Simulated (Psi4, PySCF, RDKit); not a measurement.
Conformational energy of SMILES CC(C)(C)[SiH2][SiH2]S. Scanned: dihedral Si5–Si6–S7–H21; all other coordinates were relaxed at GFN2-xTB. Points at φ and −φ are mirror images. Heavy atoms are numbered in the order of the SMILES CC(C)(C)[SiH2][SiH2]S, hydrogens after them in the order of the atoms that carry them; the mirror image has the same energies with the sign of each dihedral reversed.

- RKS-B3LYP/6-311+G** = PySCF with restricted B3LYP/6-311+G**, spherical d, density fitting // GFN2-xTB
- MMFF94 // GFN2-xTB (RDKit)
- RMP2/3-21G = restricted MP2 (frozen core)/3-21G // GFN2-xTB in PySCF
- PBE-D3(BJ)/def2-SVP // GFN2-xTB (Psi4)

Energies relative to the lowest point of each profile, in kJ/mol; the last columns give the difference from PBE-D3(BJ):

```json
[
 {"φ / °": "-160", "RKS-B3LYP/6-311+G**": "3.41", "MMFF94": "0.48", "RMP2/3-21G": "2.15", "PBE-D3(BJ)/def2-SVP": "4.56", "RKS-B3LYP/6-311+G** − PBE-D3(BJ)/def2-SVP": "-1.15", "MMFF94 − PBE-D3(BJ)/def2-SVP": "-4.08", "RMP2/3-21G − PBE-D3(BJ)/def2-SVP": "-2.41"},
 {"φ / °": "-140", "RKS-B3LYP/6-311+G**": "4.78", "MMFF94": "1.40", "RMP2/3-21G": "3.26", "PBE-D3(BJ)/def2-SVP": "5.94", "RKS-B3LYP/6-311+G** − PBE-D3(BJ)/def2-SVP": "-1.17", "MMFF94 − PBE-D3(BJ)/def2-SVP": "-4.55", "RMP2/3-21G − PBE-D3(BJ)/def2-SVP": "-2.68"},
 {"φ / °": "-120", "RKS-B3LYP/6-311+G**": "5.50", "MMFF94": "1.90", "RMP2/3-21G": "3.97", "PBE-D3(BJ)/def2-SVP": "6.60", "RKS-B3LYP/6-311+G** − PBE-D3(BJ)/def2-SVP": "-1.10", "MMFF94 − PBE-D3(BJ)/def2-SVP": "-4.70", "RMP2/3-21G − PBE-D3(BJ)/def2-SVP": "-2.64"},
 {"φ / °": "-100", "RKS-B3LYP/6-311+G**": "4.31", "MMFF94": "1.55", "RMP2/3-21G": "3.03", "PBE-D3(BJ)/def2-SVP": "5.07", "RKS-B3LYP/6-311+G** − PBE-D3(BJ)/def2-SVP": "-0.77", "MMFF94 − PBE-D3(BJ)/def2-SVP": "-3.52", "RMP2/3-21G − PBE-D3(BJ)/def2-SVP": "-2.04"},
 {"φ / °": "-80", "RKS-B3LYP/6-311+G**": "1.74", "MMFF94": "0.73", "RMP2/3-21G": "1.02", "PBE-D3(BJ)/def2-SVP": "2.09", "RKS-B3LYP/6-311+G** − PBE-D3(BJ)/def2-SVP": "-0.35", "MMFF94 − PBE-D3(BJ)/def2-SVP": "-1.36", "RMP2/3-21G − PBE-D3(BJ)/def2-SVP": "-1.07"},
 {"φ / °": "-60", "RKS-B3LYP/6-311+G**": "0.00", "MMFF94": "0.45", "RMP2/3-21G": "0.00", "PBE-D3(BJ)/def2-SVP": "0.00", "RKS-B3LYP/6-311+G** − PBE-D3(BJ)/def2-SVP": "0.00", "MMFF94 − PBE-D3(BJ)/def2-SVP": "0.45", "RMP2/3-21G − PBE-D3(BJ)/def2-SVP": "0.00"},
 {"φ / °": "-40", "RKS-B3LYP/6-311+G**": "0.45", "MMFF94": "1.12", "RMP2/3-21G": "1.00", "PBE-D3(BJ)/def2-SVP": "0.23", "RKS-B3LYP/6-311+G** − PBE-D3(BJ)/def2-SVP": "0.22", "MMFF94 − PBE-D3(BJ)/def2-SVP": "0.89", "RMP2/3-21G − PBE-D3(BJ)/def2-SVP": "0.77"},
 {"φ / °": "-20", "RKS-B3LYP/6-311+G**": "2.41", "MMFF94": "2.31", "RMP2/3-21G": "3.09", "PBE-D3(BJ)/def2-SVP": "2.13", "RKS-B3LYP/6-311+G** − PBE-D3(BJ)/def2-SVP": "0.29", "MMFF94 − PBE-D3(BJ)/def2-SVP": "0.18", "RMP2/3-21G − PBE-D3(BJ)/def2-SVP": "0.96"},
 {"φ / °": "0", "RKS-B3LYP/6-311+G**": "3.61", "MMFF94": "2.89", "RMP2/3-21G": "4.20", "PBE-D3(BJ)/def2-SVP": "3.30", "RKS-B3LYP/6-311+G** − PBE-D3(BJ)/def2-SVP": "0.30", "MMFF94 − PBE-D3(BJ)/def2-SVP": "-0.41", "RMP2/3-21G − PBE-D3(BJ)/def2-SVP": "0.90"},
 {"φ / °": "20", "RKS-B3LYP/6-311+G**": "2.41", "MMFF94": "2.31", "RMP2/3-21G": "3.09", "PBE-D3(BJ)/def2-SVP": "2.13", "RKS-B3LYP/6-311+G** − PBE-D3(BJ)/def2-SVP": "0.29", "MMFF94 − PBE-D3(BJ)/def2-SVP": "0.18", "RMP2/3-21G − PBE-D3(BJ)/def2-SVP": "0.96"},
 {"φ / °": "40", "RKS-B3LYP/6-311+G**": "0.45", "MMFF94": "1.12", "RMP2/3-21G": "1.00", "PBE-D3(BJ)/def2-SVP": "0.23", "RKS-B3LYP/6-311+G** − PBE-D3(BJ)/def2-SVP": "0.22", "MMFF94 − PBE-D3(BJ)/def2-SVP": "0.89", "RMP2/3-21G − PBE-D3(BJ)/def2-SVP": "0.77"},
 {"φ / °": "60", "RKS-B3LYP/6-311+G**": "0.00", "MMFF94": "0.45", "RMP2/3-21G": "0.00", "PBE-D3(BJ)/def2-SVP": "0.00", "RKS-B3LYP/6-311+G** − PBE-D3(BJ)/def2-SVP": "0.00", "MMFF94 − PBE-D3(BJ)/def2-SVP": "0.45", "RMP2/3-21G − PBE-D3(BJ)/def2-SVP": "0.00"},
 {"φ / °": "80", "RKS-B3LYP/6-311+G**": "1.74", "MMFF94": "0.73", "RMP2/3-21G": "1.02", "PBE-D3(BJ)/def2-SVP": "2.09", "RKS-B3LYP/6-311+G** − PBE-D3(BJ)/def2-SVP": "-0.35", "MMFF94 − PBE-D3(BJ)/def2-SVP": "-1.36", "RMP2/3-21G − PBE-D3(BJ)/def2-SVP": "-1.07"},
 {"φ / °": "100", "RKS-B3LYP/6-311+G**": "4.31", "MMFF94": "1.55", "RMP2/3-21G": "3.03", "PBE-D3(BJ)/def2-SVP": "5.07", "RKS-B3LYP/6-311+G** − PBE-D3(BJ)/def2-SVP": "-0.77", "MMFF94 − PBE-D3(BJ)/def2-SVP": "-3.52", "RMP2/3-21G − PBE-D3(BJ)/def2-SVP": "-2.04"},
 {"φ / °": "120", "RKS-B3LYP/6-311+G**": "5.50", "MMFF94": "1.90", "RMP2/3-21G": "3.97", "PBE-D3(BJ)/def2-SVP": "6.60", "RKS-B3LYP/6-311+G** − PBE-D3(BJ)/def2-SVP": "-1.10", "MMFF94 − PBE-D3(BJ)/def2-SVP": "-4.70", "RMP2/3-21G − PBE-D3(BJ)/def2-SVP": "-2.64"},
 {"φ / °": "140", "RKS-B3LYP/6-311+G**": "4.78", "MMFF94": "1.40", "RMP2/3-21G": "3.26", "PBE-D3(BJ)/def2-SVP": "5.94", "RKS-B3LYP/6-311+G** − PBE-D3(BJ)/def2-SVP": "-1.17", "MMFF94 − PBE-D3(BJ)/def2-SVP": "-4.55", "RMP2/3-21G − PBE-D3(BJ)/def2-SVP": "-2.68"},
 {"φ / °": "160", "RKS-B3LYP/6-311+G**": "3.41", "MMFF94": "0.48", "RMP2/3-21G": "2.15", "PBE-D3(BJ)/def2-SVP": "4.56", "RKS-B3LYP/6-311+G** − PBE-D3(BJ)/def2-SVP": "-1.15", "MMFF94 − PBE-D3(BJ)/def2-SVP": "-4.08", "RMP2/3-21G − PBE-D3(BJ)/def2-SVP": "-2.41"},
 {"φ / °": "180", "RKS-B3LYP/6-311+G**": "2.84", "MMFF94": "0.00", "RMP2/3-21G": "1.75", "PBE-D3(BJ)/def2-SVP": "3.99", "RKS-B3LYP/6-311+G** − PBE-D3(BJ)/def2-SVP": "-1.15", "MMFF94 − PBE-D3(BJ)/def2-SVP": "-3.99", "RMP2/3-21G − PBE-D3(BJ)/def2-SVP": "-2.25"}
]
```

RKS-B3LYP/6-311+G** is furthest from PBE-D3(BJ)/def2-SVP at -140 (-1.17 kJ/mol, below); its mean absolute difference over the points is 0.64 kJ/mol.

MMFF94 is furthest from PBE-D3(BJ)/def2-SVP at -120 (-4.70 kJ/mol, below); its mean absolute difference over the points is 2.44 kJ/mol.

RMP2/3-21G is furthest from PBE-D3(BJ)/def2-SVP at -140 (-2.68 kJ/mol, below); its mean absolute difference over the points is 1.57 kJ/mol.

MMFF94 has few fitted parameters for silicon.
